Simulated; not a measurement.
Gas-phase electronic energies from the program, PBE0-D4/def2-TZVP geometries. CBS: MP2 limit from def2 TZ/QZ plus the TZ coupled-cluster correction, frozen cores. This one scheme is used for every species. DFT in def2-TZVPP. For Ga outer-core shells are correlated without core-valence functions, which leaves a few kJ/mol of doubt a bond. Scalar relativity is left out up to krypton. Each species was taken in one conformer, which may not be the lowest.

`[NH2][GaH][OH]` + `C#CC=S` → `[OH][GaH][CH]=S` + `C#CN`  (formal exchange of groups at a Ga–N bond)

```json
{"level": "revPBE-D4", "ΔE (eV)": "1.00"}
{"level": "B97M-V", "ΔE (eV)": "1.09"}
{"level": "r2SCAN", "ΔE (eV)": "1.08"}
{"level": "r2SCAN0", "ΔE (eV)": "1.03"}
{"level": "CAM-B3LYP", "ΔE (eV)": "0.99"}
{"level": "RPA@PBE/def2-TZVPP", "ΔE (eV)": "1.00"}
{"level": "CCSD(T)/def2-SVP", "ΔE (eV)": "1.02"}
{"level": "HF/def2-TZVPP", "ΔE (eV)": "0.94"}
```

Task: What does CCSD(T)/CBS give? (An estimate is asked.)

Result: Computed: +1.06 eV. The listed levels differ from it by -0.06, 0.03, 0.02, -0.03, -0.07, -0.06, -0.04, -0.12 eV.

Largest T1 diagnostic among the species: 0.016.

From BLYP to BHLYP (50 % exact exchange), in def2-TZVPP and without D4, ΔE moves by −0.04 eV. Leaving LDA and LC-ωPBE aside and taking each functional with its dispersion term where it has one, the values, not all of them listed here, spread over 0.15 eV, from ωB97X-V to B97M-V.

CCSD(T)/CBS has its own doubt, a few kJ/mol and more with outer-core shells, so smaller differences from it don't rank the levels.

Wall times of runs on species here (6 to 7 atoms): revPBE-D4/def2-TZVPP single point (4 runs), 0.5 to 2.8 s each; PBE0-D4/def2-TZVPP single point (4 runs), 0.6 to 3.7 s each; B97M-V/def2-TZVPP single point (4 runs), 1.4 to 8 s each; PBE0-D4/def2-TZVP vibrational analysis (4 runs), 15 to 87 s each. They ran on 2 threads of Arm Neoverse V2 or Intel Xeon Platinum 8488C (where recorded). Some hosts were shared with other jobs. The program was a development build.
